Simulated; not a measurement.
Final energies of SnI2 in kcal/mol relative to the state "singlet", each level at its own relaxed geometry (unnamed code in def2-TZVP with def2 ECPs; open shells unrestricted; singlets unrestricted at PBE, unrestricted at r2SCAN, unrestricted at B3LYP (VWN5), unrestricted at PBE0). Multiplicity 5 is not shown (unconverged, doubtful, dissociated or too high). A few starts can't show that the lowest structure is among them.

The multiplicity alone is fixed; the levels may sit in different spatial states of the open shells.

The structure taken as zero, at PBE0/def2-TZVP with def2 ECPs:

```xyz
3

Sn     0.0087     0.0094     1.1612
I      1.0655    -1.8129    -0.5740
I     -1.0741     1.8035    -0.5873
```
Charge 0, spin multiplicity 1.

```tsv
state	ends at PBE0 as	PBE	r2SCAN	B3LYP (VWN5)	PBE0
triplet	bonds of the start, bent, 122° (C2v)	49.4	47.0	50.1	?
singlet	bonds of the start, bent, 101° (C2v)	0.0	0.0	0.0	0.0
```

Question: Estimate the withheld PBE0 energies.

Answer: 
- triplet, PBE0: 48.1

Spin–orbit coupling is left out, which matters for heavy atoms.
